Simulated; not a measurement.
The numbers below are computed, except where a source is named.
Species: Ra II. Configuration: [Rn] 7s1. Code: a radial shooting solver on a logarithmic mesh with Libxc functionals. Model: non-relativistic Kohn-Sham, LDA (Slater exchange, Perdew-Wang correlation), spin-polarised, spherical densities, point nucleus; open shells are filled with parallel spins first (spin-orbit coupling, left out, can overturn this in heavy ions); relativity is left out, which matters for an element this heavy.

Local quantities along the radius. ELF = 1/(1 + alpha^2) is the electron localisation function; alpha = (tau - tau_W)/tau_unif compares the Pauli kinetic energy density with that of the uniform gas (summed over spins).

```
   r/bohr * ELF (the largest magnitude, 1, reaches the edge; | marks zero)
 0.000919 |                                                      *
 0.001276 |                                                      *
 0.001757 |                                                      *
 0.002419 |                                                      *
 0.003358 |                                                      *
 0.004625 |                                                      *
 0.006369 |                                                      *
 0.008771 |                                                     *
  0.01218 |                                                *
  0.01677 |                                  *
  0.02309 |                  *
  0.03206 |                       *
  0.04415 |                                     *
  0.06079 |                                  *
  0.08372 |                     *
   0.1162 |                              *
     0.16 |                                   *
   0.2204 |                 *
    0.306 |                                 *
   0.4214 |                                    *
   0.5803 |              *
   0.7991 |                                    *
    1.109 |                           *
    1.528 |                 *
    2.104 |                                         *
     2.92 |                        *
    4.022 |            *
    5.539 |                                                  *
    7.627 |                                                      *
    10.59 |                                                      *
```

On this mesh the ELF has minima near r = 0.027, 0.084, 0.22, 0.58, 1.3, 3.4 bohr, which separate the shells, and maxima near 0.052 (0.71), 0.14 (0.67), 0.36 (0.73), 0.95 (0.70), 2.1 (0.76).

Self-consistent cycle (total energy in hartree, residual of the potential): 1: -23086.45076, 5e+00; 2: -23088.01838, 3e+00; 3: -23088.46200, 7e-01; 4: -23088.46933, 7e-02; 5: -23088.46952, 2e-02; 6: -23088.46960, 4e-03; 7: -23088.46960, 9e-04; 8: -23088.46960, 2e-04; 9: -23088.46960, 5e-05; 10: -23088.46960, 1e-05; 11: -23088.46960, 1e-05; 12: -23088.46960, 2e-07; 13: -23088.46960, 2e-08; 14: -23088.46960, 1e-08.

The run behind this took 0.37 s (wall time) on one thread (processor not recorded).
